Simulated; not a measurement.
The numbers below are computed, except where a source is named.
Species: Er+. Configuration: [Xe] 4f12 6s1. Level of theory: scalar-relativistic Kohn-Sham, BLYP, spin-unpolarised, spherical densities, finite nucleus; Fermi nuclear charge, rms radius 5.2516 fm (a radial shooting solver on a logarithmic mesh with Libxc functionals).

Normalised radial functions P(r) = r R(r), r in bohr:

| r | 4d | 5s | 4f |
|---|---|---|---|
| 0.0009992 | 0.0000 | 0.0492 | 0.0000 |
| 0.001365 | 0.0000 | 0.0627 | 0.0000 |
| 0.00185 | 0.0001 | 0.0786 | 0.0000 |
| 0.002507 | 0.0001 | 0.0972 | 0.0000 |
| 0.003425 | 0.0003 | 0.1183 | 0.0000 |
| 0.004642 | 0.0008 | 0.1392 | 0.0000 |
| 0.006291 | 0.0018 | 0.1570 | 0.0000 |
| 0.008595 | 0.0041 | 0.1661 | 0.0000 |
| 0.01165 | 0.0093 | 0.1572 | 0.0001 |
| 0.01579 | 0.0204 | 0.1201 | 0.0002 |
| 0.02157 | 0.0446 | 0.0437 | 0.0007 |
| 0.02923 | 0.0917 | -0.0668 | 0.0022 |
| 0.03993 | 0.1817 | -0.1907 | 0.0063 |
| 0.05412 | 0.3275 | -0.2613 | 0.0170 |
| 0.07335 | 0.5319 | -0.2033 | 0.0431 |
| 0.1002 | 0.7503 | 0.0244 | 0.1033 |
| 0.1358 | 0.8344 | 0.2979 | 0.2192 |
| 0.184 | 0.5994 | 0.3599 | 0.4134 |
| 0.2514 | -0.0655 | 0.0192 | 0.6853 |
| 0.3408 | -0.8972 | -0.4538 | 0.9523 |
| 0.4618 | -1.4198 | -0.4937 | 1.1077 |
| 0.6309 | -1.3177 | 0.1172 | 1.0704 |
| 0.8551 | -0.8136 | 0.8241 | 0.8777 |
| 1.159 | -0.3367 | 1.0491 | 0.6266 |
| 1.583 | -0.0848 | 0.7502 | 0.3906 |
| 2.146 | -0.0125 | 0.3381 | 0.2200 |
| 2.908 | -0.0009 | 0.0929 | 0.1106 |
| 3.973 | 0.0000 | 0.0132 | 0.0467 |
| 5.384 | 0.0000 | 0.0009 | 0.0159 |
| 7.297 | 0.0000 | 0.0000 | 0.0037 |
| 9.968 | 0.0000 | 0.0000 | 0.0005 |

4d: eigenvalue -171.70 eV, 1 radial node at r = 0.245 bohr, <r> = 0.584 bohr, 90 % of the charge inside 0.878 bohr. 5s: eigenvalue -58.329 eV, 4 radial nodes at r = 0.0246, 0.0976, 0.254, 0.602 bohr, <r> = 1.25 bohr, 90 % of the charge inside 1.81 bohr. 4f: eigenvalue -9.553 eV, 0 radial nodes, <r> = 0.828 bohr, 90 % of the charge inside 1.46 bohr.

Timing: the calculation behind this took 0.12 s of wall time on one thread (processor not recorded).
